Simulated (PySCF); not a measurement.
One of the candidates below gave these computed data.

All candidates are C6H12O.

- NMR, other nuclei: isotropic shieldings of nuclei other than C and H, by class: 245 (1 O) ppm [GIAO PBE0/pcSseg-1]
- 1H NMR: chemical shifts (computed TMS as zero) by class: 3.75 (2 H), 3.70 (1 H), 2.33 (2 H), 2.17 (2 H), 1.80 (1 H), 1.63 (1 H), 1.08 (3 H) ppm [GIAO PBE0/pcSseg-1]
- Polarisability: 75.2 au [PBE0/def2-SVPD]
- UV, strongest line: among the 6 lowest singlet transitions: S6 at 8.13 eV (152 nm, f = 0.029) [TDDFT PBE0/def2-SVPD]
- Dipole: 1.18 D [PBE0/def2-SVPD]
- Rotational structure: rotational constants A, B, C: 5.915, 1.635, 1.379 GHz [GFN2-xTB]
- 13C NMR: chemical shifts (computed TMS as zero) by class: 77.9 (1 C), 71.4 (1 C), 34.1 (2 C), 19.5 (1 C), 13.9 (1 C) ppm [GIAO PBE0/pcSseg-1]
- UV, first state: lowest singlet excitation: 6.85 eV (181 nm, f = 0.024) [TDDFT PBE0/def2-SVPD]
- Triplet: lowest triplet excitation (Tamm–Dancoff): 6.68 eV [TDA PBE0/def2-SVPD]

Electronic properties: PySCF, gas phase, density fitting. Levels stand in brackets. One conformer (not necessarily the lowest) at the GFN2-xTB geometry, without solvent, vibrations or thermal averaging. NMR values are class means; diastereotopic atoms form classes of their own.

Question: Which candidate is it?
A. `C/C=C(/C)COC`
B. `CCOC1CCC1`
C. `CO/C=C/C(C)C`
D. `CO/C=C\C(C)C`

Answer: B. It is `CCOC1CCC1`. Numbering: `[CH3:1][CH2:2][O:3][CH:4]1[CH2:5][CH2:6][CH2:7]1`. Its formula, C6H12O, gives 1 degree of unsaturation: 1 ring and 0 π bonds in the structure found. 6 carbons fall into 5 classes; from least to most shielded: ring sp3 carbon bound to oxygen [C4] (77.9 ppm), chain sp3 carbon bound to oxygen [C2] (71.4 ppm), four-membered-ring carbon [C5/C7] (34.1 ppm, 2 C, up to 4.1 ppm apart in this geometry), methyl carbon [C1] (19.5 ppm), four-membered-ring carbon [C6] (13.9 ppm). Hydrogen classes from least to most shielded: 2 H on an sp3 carbon bound to oxygen, C2 (3.75 ppm, a mean of values up to 0.6 ppm apart in this geometry), 1 H on an sp3 carbon bound to oxygen, C4 (3.70 ppm), 2 H on 2 four-membered-ring carbons, C5/C7 (2.33 ppm), 2 H on 2 four-membered-ring carbons, C5/C7 (2.17 ppm), 1 H on a four-membered-ring carbon, C6 (1.80 ppm), 1 H on a four-membered-ring carbon, C6 (1.63 ppm), 3 H on a methyl carbon, C1 (1.08 ppm). The other shieldings belong to: 245 ppm, ether oxygen [O3]. The optimised geometry has point group C1 and is an asymmetric top.

The others, at the same levels:
- `CO/C=C/C(C)C` fails: its computed 13C shifts are 153.7 (1 C), 113.3 (1 C), 55.7 (1 C), 34.1 (1 C), 27.3 (2 C) ppm, 1H shifts are 6.66 (1 H), 4.33 (1 H), 3.61 (3 H), 1.98 (1 H), 1.06 (6 H) ppm and rotational constant A is 5.509 GHz (against 5.915 GHz).
- `CO/C=C\C(C)C` fails: its computed 13C shifts are 151.3 (1 C), 122.3 (1 C), 60.3 (1 C), 27.7 (1 C), 25.8 (2 C) ppm, 1H shifts are 5.96 (1 H), 4.46 (1 H), 3.74 (3 H), 2.93 (1 H), 0.97 (6 H) ppm and rotational constant A is 5.488 GHz (against 5.915 GHz).
- `C/C=C(/C)COC` fails: it has 6 carbon classes against 5; its computed 13C shifts are 139.2 (1 C), 133.3 (1 C), 71.3 (1 C), 56.9 (1 C), 24.8 (1 C), 16.6 (1 C) ppm, 1H shifts are 5.92 (1 H), 4.15 (2 H), 3.28 (3 H), 1.85 (3 H), 1.85 (3 H) ppm and rotational constant A is 3.114 GHz (against 5.915 GHz).

Each candidate is one conformer, not necessarily the lowest. Dipoles, sizes and rotational constants follow the conformer. The torsions of the flexible species, by atom-mapped SMILES:
- `[CH3:1][CH2:2][O:3][CH:4]1[CH2:5][CH2:6][CH2:7]1`: C1–C2–O3–C4 72°, C2–O3–C4–C5 167°
- `[CH3:1][O:2]/[CH:3]=[CH:4]/[CH:5]([CH3:6])[CH3:7]`: C1–O2–C3–C4 0°, C3–C4–C5–C6 -119°
- `[CH3:1][O:2]/[CH:3]=[CH:4]\[CH:5]([CH3:6])[CH3:7]`: C1–O2–C3–C4 -173°, C3–C4–C5–C6 115°
- `[CH3:1]/[CH:2]=[C:3](/[CH3:4])[CH2:5][O:6][CH3:7]`: C2–C3–C5–O6 -113°, C3–C5–O6–C7 69°

Cost: 8 timed runs behind this (inputs of 19 atoms) took 22 to 96 s of wall time each (median 55 s), on one thread (processor not recorded). For example: PBE0/pcSseg-1 NMR shielding (4 runs), 22 to 66 s each; TDDFT PBE0/def2-SVPD, 96 s. This isn't a like-for-like benchmark.
